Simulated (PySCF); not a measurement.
Isomers of C6H10FNO.

All values: PBE0/pcSseg-1 (PySCF) at GFN2-xTB geometries, gas phase, one conformer each.

(1) Rank by the highest IAO charge on any atom, lowest value first.
A. `[CH3:1][C:2](=[O:3])[NH:4]/[CH:5]=[C:6](/[CH3:7])[CH2:8][F:9]` with C1–C2–N4–C5 180°, C2–N4–C5–C6 180°, C5–C6–C8–F9 23°
B. `[CH3:1][O:2][C:3]1=[C:4]([F:5])[N:6]([CH3:7])[CH2:8][CH2:9]1` with C1–O2–C3–C4 1°, C3–C4–N6–C7 -145°, C4–N6–C8–C9 19°, N6–C8–C9–C3 -18°, O2–C3–C9–C8 -174°
C. `[CH2:1]=[CH:2][CH2:3][C@@H:4]([F:5])[C:6](=[O:7])[NH:8][CH3:9]` with C1–C2–C3–C4 115°, C2–C3–C4–F5 68°, C3–C4–C6–O7 62°, C4–C6–N8–C9 180°

(2) Rank by the lowest IAO charge on any atom, highest value first.
A. `[CH3:1]/[C:2]([F:3])=[CH:4]\[C:5](=[O:6])[N:7]([CH3:8])[CH3:9]` with C2–C4–C5–O6 -23°, C4–C5–N7–C8 174°
B. `[CH3:1][O:2][C:3]1=[C:4]([F:5])[N:6]([CH3:7])[CH2:8][CH2:9]1` with C1–O2–C3–C4 1°, C3–C4–N6–C7 -145°, C4–N6–C8–C9 19°, N6–C8–C9–C3 -18°, O2–C3–C9–C8 -174°
C. `[CH3:1][C@@H:2]1[C:3](=[O:4])[N:5]([CH3:6])[CH2:7][C@@H:8]1[F:9]` with C1–C2–C3–O4 42°, C2–C3–N5–C6 -178°, C3–N5–C7–C8 14°, N5–C7–C8–F9 97°
D. `[CH3:1][C:2](=[O:3])[NH:4]/[CH:5]=[C:6](/[CH3:7])[CH2:8][F:9]` with C1–C2–N4–C5 180°, C2–N4–C5–C6 180°, C5–C6–C8–F9 23°

(3) Rank by the highest Hirshfeld charge on any atom, highest value first.
A. `[CH3:1][C:2](=[O:3])[NH:4]/[CH:5]=[C:6](/[CH3:7])[CH2:8][F:9]` with C1–C2–N4–C5 180°, C2–N4–C5–C6 180°, C5–C6–C8–F9 23°
B. `[CH3:1][NH:2][C:3](=[O:4])[C@H:5]([F:6])[CH:7]1[CH2:8][CH2:9]1` with C1–N2–C3–O4 1°, N2–C3–C5–F6 14°, C3–C5–C7–C8 89°
C. `[CH3:1][O:2][C:3]1=[C:4]([F:5])[N:6]([CH3:7])[CH2:8][CH2:9]1` with C1–O2–C3–C4 1°, C3–C4–N6–C7 -145°, C4–N6–C8–C9 19°, N6–C8–C9–C3 -18°, O2–C3–C9–C8 -174°

Answers

(1) B (+0.273 e), C (+0.410 e), A (+0.440 e).

(2) B (-0.337 e), D (-0.488 e), C (-0.504 e), A (-0.528 e).

(3) A (+0.181 e), B (+0.161 e), C (+0.082 e).

All values together:

```csv
SMILES,μ (D),HOMO (eV),LUMO (eV),lowest IAO charge (e),highest IAO charge (e),lowest Hirshfeld charge (e),highest Hirshfeld charge (e)
C=CC[C@@H](F)C(=O)NC,2.30,-7.43,0.20,-0.517 (O),+0.410 (C),-0.290 (O),+0.162 (C)
COC1=C(F)N(C)CC1,0.99,-5.08,1.44,-0.337 (O),+0.273 (C),-0.124 (O),+0.082 (C)
C/C(F)=C\C(=O)N(C)C,2.89,-6.94,-0.69,-0.528 (O),+0.409 (C),-0.278 (O),+0.161 (C)
CC(=O)N/C=C(/C)CF,3.23,-6.34,-0.08,-0.488 (O),+0.440 (C),-0.282 (O),+0.181 (C)
C=C[C@@H](CF)C(=O)NC,3.93,-7.32,-0.25,-0.508 (O),+0.425 (C),-0.276 (O),+0.176 (C)
C[C@@H]1C(=O)N(C)C[C@@H]1F,3.74,-7.13,0.71,-0.504 (O),+0.415 (C),-0.292 (O),+0.164 (C)
CNC(=O)[C@H](F)C1CC1,2.39,-7.36,0.76,-0.517 (O),+0.414 (C),-0.293 (O),+0.161 (C)
CN(C)C(=O)C/C=C\F,2.88,-6.92,0.10,-0.517 (O),+0.420 (C),-0.295 (O),+0.171 (C)
```

Conformers: `[CH2:1]=[CH:2][CH2:3][C@@H:4]([F:5])[C:6](=[O:7])[NH:8][CH3:9]` with C1–C2–C3–C4 115°, C2–C3–C4–F5 68°, C3–C4–C6–O7 62°, C4–C6–N8–C9 180°; `[CH3:1][O:2][C:3]1=[C:4]([F:5])[N:6]([CH3:7])[CH2:8][CH2:9]1` with C1–O2–C3–C4 1°, C3–C4–N6–C7 -145°, C4–N6–C8–C9 19°, N6–C8–C9–C3 -18°, O2–C3–C9–C8 -174°; `[CH3:1]/[C:2]([F:3])=[CH:4]\[C:5](=[O:6])[N:7]([CH3:8])[CH3:9]` with C2–C4–C5–O6 -23°, C4–C5–N7–C8 174°; `[CH3:1][C:2](=[O:3])[NH:4]/[CH:5]=[C:6](/[CH3:7])[CH2:8][F:9]` with C1–C2–N4–C5 180°, C2–N4–C5–C6 180°, C5–C6–C8–F9 23°; `[CH2:1]=[CH:2][C@@H:3]([CH2:4][F:5])[C:6](=[O:7])[NH:8][CH3:9]` with C1–C2–C3–C4 127°, C2–C3–C4–F5 -68°, C2–C3–C6–O7 -127°, C3–C6–N8–C9 -179°; `[CH3:1][C@@H:2]1[C:3](=[O:4])[N:5]([CH3:6])[CH2:7][C@@H:8]1[F:9]` with C1–C2–C3–O4 42°, C2–C3–N5–C6 -178°, C3–N5–C7–C8 14°, N5–C7–C8–F9 97°; `[CH3:1][NH:2][C:3](=[O:4])[C@H:5]([F:6])[CH:7]1[CH2:8][CH2:9]1` with C1–N2–C3–O4 1°, N2–C3–C5–F6 14°, C3–C5–C7–C8 89°; `[CH3:1][N:2]([CH3:3])[C:4](=[O:5])[CH2:6]/[CH:7]=[CH:8]\[F:9]` with C1–N2–C4–O5 178°, N2–C4–C6–C7 -86°, C4–C6–C7–C8 124°.

Time and hardware: 8 timed runs behind this (PBE0/pcSseg-1 NMR shielding; inputs of 19 atoms) needed 27 s to 1.8 min of wall time each (median 40 s), on one thread of various Arm Neoverse and Intel Xeon processors (where recorded). Some hosts were shared with other jobs.
